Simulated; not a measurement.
`OC[SiH2][SiH2]O` + `[CH3][InH2]` → `OC[CH2][InH2]` + `O[SiH2][SiH3]`  (formal exchange of groups at a C–Si bond)

Calculated with an electronic-structure code (gas phase, PBE0-D4/def2-TZVP geometries, no zero-point term in ΔE). CCSD(T)/CBS is the MP2 limit (def2-TZVPP, def2-QZVPP) plus CCSD(T) − MP2 in def2-TZVPP, frozen cores. DFT in def2-TZVPP. Elements past krypton have def2 core potentials. For In outer-core shells are correlated without core-valence functions, which leaves a few kJ/mol of doubt a bond. Each species was taken in one conformer, which may not be the lowest. Close contacts that the SMILES don't draw, and that count in the energies: In···O 2.48 Å in `OC[CH2][InH2]`.

CCSD(T)/CBS gives -3.2 kcal/mol.

Q: Another level gave -1.1 kcal/mol. Which?
A. LDA (SPW92)/def2-TZVPP
B. CCSD/def2-TZVPP
C. revPBE/def2-TZVPP
D. BHLYP-D4/def2-TZVPP

A: D. BHLYP-D4 -1.1, revPBE 0.8, CCSD/def2-TZVPP -2.3, LDA (SPW92) -3.8 kcal/mol.

Largest T1 diagnostic among the species: 0.013.

Leaving LDA and LC-ωPBE aside and taking each functional with its dispersion term where it has one, the values, not all of them listed here, spread over 2.1 kcal/mol, from B97M-V to BLYP-D4. LDA lies −3.2 kcal/mol from PBE without D4. In def2-TZVPP, CCSD(T) changes the Hartree–Fock value by −2.3 kcal/mol (the triples alone add −0.5 kcal/mol) and MP2 changes it by −2.3 kcal/mol. From BLYP to BHLYP (50 % exact exchange), in def2-TZVPP and without D4, ΔE moves by −1.1 kcal/mol.

CCSD(T)/CBS has its own doubt, a few kJ/mol and more with outer-core shells, so smaller differences from it don't rank the levels.

Wall-clock times of runs on species here (7 to 13 atoms): BLYP-D4/def2-TZVPP single point (4 runs), 2.3 to 2.7 s each; LC-wPBE/def2-TZVPP single point (3 runs), 2.5 to 3.2 s each; MP2/def2-QZVPP single point (4 runs), 11 to 28 s each; PBE0-D4/def2-TZVP vibrational analysis (4 runs), 80 s to 3.7 min each. They ran on 2 to 4 threads of AMD EPYC 7R13 or Arm Neoverse V2 (where recorded). Some hosts were shared, and the program was a development build.
